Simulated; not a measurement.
Rf IV, 101 electrons, occupied as [Rn] 5f12.5 7s1 7p1.5 (fractional occupations, a model configuration). Method: Dirac Kohn-Sham, PBE, spin-unpolarised, spherical densities, point nucleus; open shells fill j = l - 1/2 first; computed with a radial shooting solver on a logarithmic mesh with Libxc functionals.

Normalised radial functions P(r) = r R(r) (large component), r in bohr:

```
   r/bohr * 6s1/2, o 6p3/2, + 5f7/2 (the largest magnitude, 1.12, reaches the edge; | marks zero, & curves that meet)
  0.00171                             &  *
 0.002764                             &   *
 0.004431                             +o  *
 0.007103                             +o *
  0.01148                             &  o
   0.0184                         *   +   o
  0.02974                       *     +    o
  0.04768                            *|&
  0.07644                        o    |   +  *
   0.1235                         o   |  *       +
   0.1981                  *          |      o       +
   0.3201                             | o + *
   0.5131          +     o            |           *
   0.8227  +    *                     |      o
    1.329       *      +              |                       o
    2.131                        *+   |           o
    3.417                             & o
    5.522                             &
    8.853                             &
```

6s1/2: eigenvalue -116.95 eV, 5 radial nodes at r = 0.0120, 0.0514, 0.133, 0.290, 0.612 bohr, <r> = 1.12 bohr, 90 % of the charge inside 1.58 bohr. 6p3/2: eigenvalue -65.487 eV, 4 radial nodes at r = 0.0534, 0.149, 0.334, 0.733 bohr, <r> = 1.45 bohr, 90 % of the charge inside 2.07 bohr. 5f7/2: eigenvalue -57.208 eV, 1 radial node at r = 0.347 bohr, <r> = 0.914 bohr, 90 % of the charge inside 1.41 bohr.

The run behind this took 0.22 s of wall time on one thread (processor not recorded).
